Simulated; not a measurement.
Nudged elastic band run: Cl$_{3}$F$_{2}$H$_{3}$OW

Input file:

```yaml
crystal:
  periodic: [false, false, false]
  atoms:
    - { symbol: W, position_ang: [0.026682, 0.206976, -0.302329] }
    - { symbol: Cl, position_ang: [0.03551, -0.046507, 2.076191] }
    - { symbol: F, position_ang: [1.90074, 0.033189, -0.253311] }
    - { symbol: Cl, position_ang: [0.121394, 2.493402, 0.126466] }
    - { symbol: Cl, position_ang: [-2.193684, -0.154397, -0.519647] }
    - { symbol: H, position_ang: [0.128887, -1.455059, 0.048687] }
    - { symbol: O, position_ang: [0.271211, -0.134182, -2.116919] }
    - { symbol: H, position_ang: [1.051327, -0.441984, -2.604726] }
    - { symbol: F, position_ang: [-2.388853, 1.883407, 2.16656] }
    - { symbol: H, position_ang: [-1.627914, 1.416955, 2.435829] }
basis:
  gaussian: { orbitals: def2-SVP }
hamiltonian:
  xc: b3lyp
  dispersion: d4
neb:
  order_check: false
  images: 5
  f_tol: 0.03
  max_iterations: 60
  final_atoms:
    - { symbol: W, position_ang: [-0.31827459, 0.20424185, -0.27835169] }
    - { symbol: Cl, position_ang: [0.16919496, 0.5368297, 2.82684117] }
    - { symbol: F, position_ang: [1.36763601, -0.49701661, 0.0968881] }
    - { symbol: Cl, position_ang: [0.7069481, 2.34006461, -0.15939587] }
    - { symbol: Cl, position_ang: [-2.01011486, -1.24685051, -1.08359738] }
    - { symbol: H, position_ang: [-0.62566684, -1.0771421, 0.76210048] }
    - { symbol: O, position_ang: [0.0568953, 0.16523884, -2.12792273] }
    - { symbol: H, position_ang: [0.58256495, 0.94267858, -2.3909137] }
    - { symbol: F, position_ang: [-1.74500762, 1.11409501, 0.51947501] }
    - { symbol: H, position_ang: [-0.85887541, 1.31966062, 2.89167762] }
  initial_path:
    images:
      - { positions_ang: [[0.026682, 0.206976, -0.302329], [0.03551, -0.046507, 2.076191], [1.90074, 0.033189, -0.253311], [0.121394, 2.493402, 0.126466], [-2.193684, -0.154397, -0.519647], [0.128887, -1.455059, 0.048687], [0.271211, -0.134182, -2.116919], [1.051327, -0.441984, -2.604726], [-2.388853, 1.883407, 2.16656], [-1.627914, 1.416955, 2.435829]] }
      - { positions_ang: [[0.01774227, 0.13611043, -0.19408739], [0.00665831, 0.0086199, 2.30382488], [1.88366552, 0.0174498, -0.14981218], [0.08518064, 2.45623011, 0.0556527], [-2.25901929, -0.1011842, -0.35394755], [0.08278652, -1.5446482, 0.06591991], [0.19277637, -0.12071013, -2.04970114], [0.8922665, -0.06795871, -2.49580514], [-2.10519586, 1.7147518, 1.64757082], [-1.47156098, 1.30313921, 2.22718608]] }
      - { positions_ang: [[0.00880255, 0.06524486, -0.08584578], [-0.02219338, 0.06374681, 2.53145877], [1.86659105, 0.00171059, -0.04631335], [0.04896728, 2.41905821, -0.01516059], [-2.32435457, -0.04797141, -0.18824809], [0.03668603, -1.6342374, 0.08315283], [0.11434173, -0.10723826, -1.98248329], [0.73320599, 0.30606658, -2.38688429], [-1.82153873, 1.54609661, 1.12858164], [-1.31520795, 1.18932341, 2.01854316]] }
      - { positions_ang: [[-0.00013718, -0.00562071, 0.02239582], [-0.05104507, 0.11887371, 2.75909265], [1.84951657, -0.01402861, 0.05718547], [0.01275392, 2.38188632, -0.08597389], [-2.38968986, 0.00524139, -0.02254864], [-0.00941445, -1.72382661, 0.10038574], [0.0359071, -0.09376639, -1.91526543], [0.57414549, 0.68009187, -2.27796343], [-1.53788159, 1.37744141, 0.60959245], [-1.15885493, 1.07550762, 1.80990024]] }
      - { positions_ang: [[-0.10618298, 0.06433348, -0.07785335], [0.02236827, 0.25819237, 2.78167549], [1.68888972, -0.17502461, 0.07041968], [0.24415198, 2.36794575, -0.11044788], [-2.26316486, -0.41212258, -0.37623155], [-0.21483192, -1.5082651, 0.32095732], [0.04290317, -0.00743131, -1.9861512], [0.57695198, 0.76762077, -2.31561352], [-1.6069236, 1.28965928, 0.57955331], [-1.05886176, 1.15689195, 2.1704927]] }
      - { positions_ang: [[-0.21222878, 0.13428767, -0.17810252], [0.09578162, 0.39751104, 2.80425833], [1.52826287, -0.33602061, 0.08365389], [0.47555004, 2.35400518, -0.13492188], [-2.13663986, -0.82948655, -0.72991446], [-0.42024938, -1.2927036, 0.5415289], [0.04989923, 0.07890377, -2.05703697], [0.57975846, 0.85514967, -2.35326361], [-1.67596561, 1.20187714, 0.54951416], [-0.95886858, 1.23827628, 2.53108516]] }
      - { positions_ang: [[-0.31827459, 0.20424185, -0.27835169], [0.16919496, 0.5368297, 2.82684117], [1.36763601, -0.49701661, 0.0968881], [0.7069481, 2.34006461, -0.15939587], [-2.01011486, -1.24685051, -1.08359738], [-0.62566684, -1.0771421, 0.76210048], [0.0568953, 0.16523884, -2.12792273], [0.58256495, 0.94267858, -2.3909137], [-1.74500762, 1.11409501, 0.51947501], [-0.85887541, 1.31966062, 2.89167762]] }
```

Run as:

```bash
$ dft run input.yaml --threads 4 --pin off --max-ram 5120MiB --backend cpu --events-out ev --progress --plain --runs-dir out
```

Output, in part (warnings, iteration lines):

```
NEB end point (image 0): max|allowed force component| = 1.798e-2 eV/Å (the criterion of neb.relax_end_points is 1.000e-2)
NEB end point (image 6): max|allowed force component| = 2.888e-2 eV/Å (the criterion of neb.relax_end_points is 1.000e-2)
NEB iter   1: max|band force component| = 9.920e0 eV/Å  barrier→ = 9.0003 eV  barrier← = 9.2712 eV  Δτ_max = 0.2000 Å  (274 SCF iters)
NEB iter   2: max|band force component| = 5.795e0 eV/Å  barrier→ = 4.8892 eV  barrier← = 5.1601 eV  Δτ_max = 0.2000 Å  (229 SCF iters)
NEB iter   3: max|band force component| = 3.747e0 eV/Å  barrier→ = 3.0008 eV  barrier← = 3.2716 eV  Δτ_max = 0.2000 Å  (214 SCF iters)
NEB iter   4: max|band force component| = 2.296e0 eV/Å  barrier→ = 1.6499 eV  barrier← = 1.9208 eV  Δτ_max = 0.1959 Å  (197 SCF iters)
NEB iter   5: max|band force component| = 1.253e0 eV/Å  barrier→ = 0.8484 eV  barrier← = 1.1192 eV  Δτ_max = 0.1939 Å  (189 SCF iters)
NEB iter   6: max|band force component| = 9.596e-1 eV/Å  barrier→ = 0.6014 eV  barrier← = 0.8722 eV  Δτ_max = 0.0907 Å  (188 SCF iters)
NEB iter   7: max|band force component| = 5.998e-1 eV/Å  barrier→ = 0.4556 eV  barrier← = 0.7264 eV  Δτ_max = 0.1182 Å  (184 SCF iters)
NEB iter   8: max|band force component| = 3.359e-1 eV/Å  barrier→ = 0.3856 eV  barrier← = 0.6564 eV  CI = image 3  Δτ_max = 0.1247 Å  (189 SCF iters)
NEB iter   9: max|band force component| = 5.555e-1 eV/Å  barrier→ = 0.4125 eV  barrier← = 0.6834 eV  CI = image 3  Δτ_max = 0.0633 Å  (183 SCF iters)
NEB iter  10: max|band force component| = 2.243e-1 eV/Å  barrier→ = 0.4107 eV  barrier← = 0.6816 eV  CI = image 3  Δτ_max = 0.0824 Å  (187 SCF iters)
NEB iter  11: max|band force component| = 2.399e-1 eV/Å  barrier→ = 0.4016 eV  barrier← = 0.6725 eV  CI = image 3  Δτ_max = 0.0413 Å  (188 SCF iters)
NEB iter  12: max|band force component| = 1.939e-1 eV/Å  barrier→ = 0.3962 eV  barrier← = 0.6670 eV  CI = image 3  Δτ_max = 0.0412 Å  (189 SCF iters)
NEB iter  13: max|band force component| = 1.461e-1 eV/Å  barrier→ = 0.3921 eV  barrier← = 0.6629 eV  CI = image 3  Δτ_max = 0.0823 Å  (187 SCF iters)
NEB iter  14: max|band force component| = 1.088e-1 eV/Å  barrier→ = 0.3871 eV  barrier← = 0.6580 eV  CI = image 3  Δτ_max = 0.0823 Å  (183 SCF iters)
NEB iter  15: max|band force component| = 1.683e-1 eV/Å  barrier→ = 0.3859 eV  barrier← = 0.6567 eV  CI = image 3  Δτ_max = 0.0411 Å  (188 SCF iters)
NEB iter  16: max|band force component| = 1.478e-1 eV/Å  barrier→ = 0.3852 eV  barrier← = 0.6561 eV  CI = image 3  Δτ_max = 0.0411 Å  (190 SCF iters)
NEB iter  17: max|band force component| = 1.249e-1 eV/Å  barrier→ = 0.3838 eV  barrier← = 0.6547 eV  CI = image 3  Δτ_max = 0.0411 Å  (194 SCF iters)
NEB iter  18: max|band force component| = 9.421e-2 eV/Å  barrier→ = 0.3825 eV  barrier← = 0.6534 eV  CI = image 3  Δτ_max = 0.0412 Å  (192 SCF iters)
NEB iter  19: max|band force component| = 1.192e-1 eV/Å  barrier→ = 0.3815 eV  barrier← = 0.6524 eV  CI = image 3  Δτ_max = 0.0412 Å  (192 SCF iters)
NEB iter  20: max|band force component| = 1.571e-1 eV/Å  barrier→ = 0.3807 eV  barrier← = 0.6515 eV  CI = image 3  Δτ_max = 0.0206 Å  (191 SCF iters)
NEB iter  21: max|band force component| = 1.451e-1 eV/Å  barrier→ = 0.3802 eV  barrier← = 0.6511 eV  CI = image 3  Δτ_max = 0.0206 Å  (193 SCF iters)
NEB iter  22: max|band force component| = 1.195e-1 eV/Å  barrier→ = 0.3798 eV  barrier← = 0.6506 eV  CI = image 3  Δτ_max = 0.0415 Å  (194 SCF iters)
NEB iter  23: max|band force component| = 1.377e-1 eV/Å  barrier→ = 0.3790 eV  barrier← = 0.6498 eV  CI = image 3  Δτ_max = 0.0206 Å  (192 SCF iters)
NEB iter  24: max|band force component| = 1.037e-1 eV/Å  barrier→ = 0.3786 eV  barrier← = 0.6494 eV  CI = image 3  Δτ_max = 0.0206 Å  (194 SCF iters)
NEB iter  25: max|band force component| = 8.735e-2 eV/Å  barrier→ = 0.3781 eV  barrier← = 0.6490 eV  CI = image 3  Δτ_max = 0.0206 Å  (194 SCF iters)
NEB iter  26: max|band force component| = 7.647e-2 eV/Å  barrier→ = 0.3777 eV  barrier← = 0.6486 eV  CI = image 3  Δτ_max = 0.0412 Å  (195 SCF iters)
NEB iter  27: max|band force component| = 6.277e-2 eV/Å  barrier→ = 0.3772 eV  barrier← = 0.6481 eV  CI = image 3  Δτ_max = 0.0412 Å  (190 SCF iters)
NEB iter  28: max|band force component| = 8.673e-2 eV/Å  barrier→ = 0.3767 eV  barrier← = 0.6475 eV  CI = image 3  Δτ_max = 0.0412 Å  (194 SCF iters)
NEB iter  29: max|band force component| = 9.513e-2 eV/Å  barrier→ = 0.3762 eV  barrier← = 0.6470 eV  CI = image 3  Δτ_max = 0.0412 Å  (193 SCF iters)
NEB iter  30: max|band force component| = 9.158e-2 eV/Å  barrier→ = 0.3756 eV  barrier← = 0.6465 eV  CI = image 3  Δτ_max = 0.0412 Å  (193 SCF iters)
NEB iter  31: max|band force component| = 8.112e-2 eV/Å  barrier→ = 0.3749 eV  barrier← = 0.6458 eV  CI = image 3  Δτ_max = 0.0412 Å  (189 SCF iters)
NEB iter  32: max|band force component| = 8.050e-2 eV/Å  barrier→ = 0.3739 eV  barrier← = 0.6448 eV  CI = image 3  Δτ_max = 0.0411 Å  (186 SCF iters)
NEB iter  33: max|band force component| = 9.422e-2 eV/Å  barrier→ = 0.3726 eV  barrier← = 0.6435 eV  CI = image 3  Δτ_max = 0.0411 Å  (189 SCF iters)
NEB iter  34: max|band force component| = 1.011e-1 eV/Å  barrier→ = 0.3710 eV  barrier← = 0.6418 eV  CI = image 3  Δτ_max = 0.0826 Å  (190 SCF iters)
NEB iter  35: max|band force component| = 9.575e-2 eV/Å  barrier→ = 0.3691 eV  barrier← = 0.6400 eV  CI = image 3  Δτ_max = 0.0822 Å  (185 SCF iters)
NEB iter  36: max|band force component| = 1.103e-1 eV/Å  barrier→ = 0.3668 eV  barrier← = 0.6376 eV  CI = image 3  Δτ_max = 0.0816 Å  (188 SCF iters)
NEB iter  37: max|band force component| = 1.132e-1 eV/Å  barrier→ = 0.3642 eV  barrier← = 0.6351 eV  CI = image 3  Δτ_max = 0.0818 Å  (187 SCF iters)
NEB iter  38: max|band force component| = 1.632e-1 eV/Å  barrier→ = 0.3613 eV  barrier← = 0.6322 eV  CI = image 3  Δτ_max = 0.0412 Å  (188 SCF iters)
NEB iter  39: max|band force component| = 1.913e-1 eV/Å  barrier→ = 0.3584 eV  barrier← = 0.6293 eV  CI = image 3  Δτ_max = 0.0414 Å  (189 SCF iters)
NEB iter  40: max|band force component| = 1.956e-1 eV/Å  barrier→ = 0.3559 eV  barrier← = 0.6267 eV  CI = image 3  Δτ_max = 0.0206 Å  (188 SCF iters)
NEB iter  41: max|band force component| = 1.851e-1 eV/Å  barrier→ = 0.3533 eV  barrier← = 0.6242 eV  CI = image 3  Δτ_max = 0.0205 Å  (188 SCF iters)
NEB iter  42: max|band force component| = 1.610e-1 eV/Å  barrier→ = 0.3507 eV  barrier← = 0.6216 eV  CI = image 3  Δτ_max = 0.0205 Å  (188 SCF iters)
NEB iter  43: max|band force component| = 1.553e-1 eV/Å  barrier→ = 0.3480 eV  barrier← = 0.6189 eV  CI = image 3  Δτ_max = 0.0411 Å  (192 SCF iters)
NEB iter  44: max|band force component| = 1.637e-1 eV/Å  barrier→ = 0.3426 eV  barrier← = 0.6135 eV  CI = image 3  Δτ_max = 0.0411 Å  (187 SCF iters)
NEB iter  45: max|band force component| = 1.532e-1 eV/Å  barrier→ = 0.3372 eV  barrier← = 0.6081 eV  CI = image 3  Δτ_max = 0.0413 Å  (186 SCF iters)
NEB iter  46: max|band force component| = 1.307e-1 eV/Å  barrier→ = 0.3318 eV  barrier← = 0.6026 eV  CI = image 3  Δτ_max = 0.0411 Å  (187 SCF iters)
NEB iter  47: max|band force component| = 1.317e-1 eV/Å  barrier→ = 0.3258 eV  barrier← = 0.5967 eV  CI = image 3  Δτ_max = 0.0820 Å  (188 SCF iters)
NEB iter  48: max|band force component| = 1.080e-1 eV/Å  barrier→ = 0.3129 eV  barrier← = 0.5837 eV  CI = image 3  Δτ_max = 0.0827 Å  (183 SCF iters)
NEB iter  49: max|band force component| = 1.224e-1 eV/Å  barrier→ = 0.3000 eV  barrier← = 0.5709 eV  CI = image 3  Δτ_max = 0.0820 Å  (184 SCF iters)
NEB iter  50: max|band force component| = 2.947e-1 eV/Å  barrier→ = 0.3123 eV  barrier← = 0.5832 eV  CI = image 3  Δτ_max = 0.0412 Å  (187 SCF iters)
NEB iter  51: max|band force component| = 3.135e-1 eV/Å  barrier→ = 0.3190 eV  barrier← = 0.5899 eV  CI = image 3  Δτ_max = 0.0412 Å  (186 SCF iters)
NEB iter  52: max|band force component| = 3.213e-1 eV/Å  barrier→ = 0.3229 eV  barrier← = 0.5938 eV  CI = image 3  Δτ_max = 0.0412 Å  (186 SCF iters)
NEB iter  53: max|band force component| = 3.216e-1 eV/Å  barrier→ = 0.3187 eV  barrier← = 0.5896 eV  CI = image 3  Δτ_max = 0.0206 Å  (185 SCF iters)
NEB iter  54: max|band force component| = 3.003e-1 eV/Å  barrier→ = 0.3121 eV  barrier← = 0.5829 eV  CI = image 3  Δτ_max = 0.0206 Å  (189 SCF iters)
NEB iter  55: max|band force component| = 2.519e-1 eV/Å  barrier→ = 0.3038 eV  barrier← = 0.5747 eV  CI = image 3  Δτ_max = 0.0413 Å  (188 SCF iters)
NEB iter  56: max|band force component| = 1.940e-1 eV/Å  barrier→ = 0.2906 eV  barrier← = 0.5615 eV  CI = image 3  Δτ_max = 0.0830 Å  (186 SCF iters)
NEB iter  57: max|band force component| = 2.127e-1 eV/Å  barrier→ = 0.2849 eV  barrier← = 0.5557 eV  CI = image 3  Δτ_max = 0.0414 Å  (182 SCF iters)
NEB iter  58: max|band force component| = 2.074e-1 eV/Å  barrier→ = 0.2784 eV  barrier← = 0.5493 eV  CI = image 3  Δτ_max = 0.0414 Å  (184 SCF iters)
NEB iter  59: max|band force component| = 1.776e-1 eV/Å  barrier→ = 0.2723 eV  barrier← = 0.5431 eV  CI = image 3  Δτ_max = 0.0414 Å  (184 SCF iters)
NEB iter  60: max|band force component| = 1.909e-1 eV/Å  barrier→ = 0.2867 eV  barrier← = 0.5576 eV  CI = image 3  Δτ_max = 0.0831 Å  (185 SCF iters)
Error: NEB band did not converge after 60 iterations: max|band force component| = 1.91e-1 eV/Å (threshold 3.0e-2); raise `neb.max_iterations` in a new run, which can start from the last band evaluated (`neb.initial_path`, with `crystal.atoms` and `neb.final_atoms` set to its first and last images), …
```

The run ended unconverged. The band didn't meet its force threshold, so its energies are provisional: the largest band force was still 0.19 eV/Å, and over the last iterations the top moved between 0.27 and 0.29 eV. Neighbouring images lie up to 2.5 Å apart, so the band is torn or far too coarse. The orbitals stay closed-shell, which can raise the energy where a bond breaks towards radicals; this wasn't checked here.

Final band (atoms are numbered from 1 in the order of the input):

| image | path coordinate (Å) | energy (kJ/mol) | W1–Cl2 (Å) | F9–H10 (Å) | W1–F9 (Å) |
| --- | --- | --- | --- | --- | --- |
| 0 | 0.00 | 0.0 | 2.39 | 0.93 | 3.84 |
| 1 | 2.53 | 7.8 | 2.38 | 0.93 | 3.61 |
| 2 | 5.06 | -0.7 | 2.33 | 0.93 | 2.81 |
| 3 | 7.59 | 27.7 | 2.68 | 1.29 | 2.08 |
| 4 | 9.37 | -14.7 | 3.76 | 2.85 | 1.89 |
| 5 | 11.15 | -10.5 | 3.80 | 2.22 | 1.87 |
| 6 | 12.93 | -26.1 | 3.16 | 2.54 | 1.87 |

Run time: 20 min on 4 threads of Arm Neoverse V1, with other jobs on the host, peak memory 0.51 GiB.
